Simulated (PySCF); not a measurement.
ClGe, charge +1, singlet, geometry from GFN2-xTB (a state made from the parent by changing its charge), atoms displaced at random by about 0.03 Å a coordinate. Base run: PBE/STO-3G, gradient run with PySCF.

Input for PySCF:
```python
from pyscf import gto, scf, dft

mol = gto.M(
    atom='''
Cl   -0.025257    0.021813   -1.339020
Ge   -0.004290   -0.034762    0.674315
''',
    basis='sto-3g',
    charge=1,
    spin=0,
    verbose=4,
)

mf = dft.RKS(mol)
mf.xc = 'pbe'
mf.kernel()
g = mf.nuc_grad_method()
grad = g.kernel()
```

The coordinate followed is y of atom 2.

Each row names what was changed in the base input (with any setting that the change needs).

```tsv
change	dE/dx (Eh/bohr)	net force (Eh/bohr)
base	0.000249	0.000060
conv_tol = 1e-11	0.000249	0.000060
grids.level = 5; grid_response = on	0.000222	0.000000
finite difference step (bohr) = 0.2; conv_tol = 1e-11	0.000188	-
grids.level = 5; grid_response = off	0.000221	0.000002
finite difference step (bohr) = 0.05; conv_tol = 1e-11	0.000219	-
grid_response = on	0.000221	0.000000
grids.level = 1; grid_response = on	0.000144	0.000000
finite difference step (bohr) = 1e-3; conv_tol = 1e-11	0.000221	-
finite difference step (bohr) = 1e-5; conv_tol = 1e-11	0.000220	-
conv_tol = 1e-6	0.000249	0.000060
density fitting = on; auxbasis_response = off	0.000235	0.000427
```

The net force is zero for an exact gradient.
